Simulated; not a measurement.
Reactions of H₂S₂Zn (`[SH][Zn][SH]`).

Calculated with an electronic-structure code (gas phase, PBE0-D4/def2-TZVP geometries, no zero-point term in ΔE). CCSD(T)/CBS adds triple-zeta CCSD(T) − MP2 to the extrapolated MP2 energy (def2 sets, frozen cores). This one scheme is used for every species, atoms too. No spin–orbit coupling; open shells (•) take unrestricted orbitals. Spin–orbit coupling would lower the free atoms: a little for S. Bonds to Zn are less sure, by a few kJ/mol each and by 10 to 20 or more in all where they break to atoms, as the def2 sets lack core-valence functions. Scalar relativity is left out up to krypton. One conformer a species, not always the lowest.

```csv
reaction,CCSD(T)/CBS(def2) (eV)
`[SH][Zn][SH]` → 2 H• + 2 S• + Zn (atom),12.69
`[SH][Zn][SH]` + `CC` → `C[CH2][Zn][SH]` + H₂S,?
`[SH][Zn][SH]` + NH₃ → `[NH2][Zn][SH]` + H₂S,0.86
`[SH][Zn][SH]` + CH₃OH → `O[CH2][Zn][SH]` + H₂S,1.42
`[SH][Zn][SH]` + H₂O → `[OH][Zn][SH]` + H₂S,0.63
`[SH][Zn][SH]` + HCl → `[SH][Zn][Cl]` + H₂S,-0.39
`[SH][Zn][SH]` + CH₃SH → `C[S][Zn][SH]` + H₂S,?
```

(1) Fill in the missing values. (Best estimate.)

Largest T1 diagnostic: 0.017, for Zn (atom).

Answers

(1) The program gave: `[SH][Zn][SH]` + `CC` → `C[CH2][Zn][SH]` + H₂S: +1.30 eV; `[SH][Zn][SH]` + CH₃SH → `C[S][Zn][SH]` + H₂S: +0.13 eV.

Wall times of runs on species here (2 to 10 atoms): PBE0-D4/def2-TZVP relaxation (14 runs), 0.6 to 59 s each; PBE0-D4/def2-TZVP vibrational analysis (13 runs), 0.8 s to 7.7 min each. They ran on 2 to 4 threads of various AMD EPYC, Arm Neoverse and Intel Xeon processors (where recorded). Some hosts were shared, so the times are rough. The program was a development build.
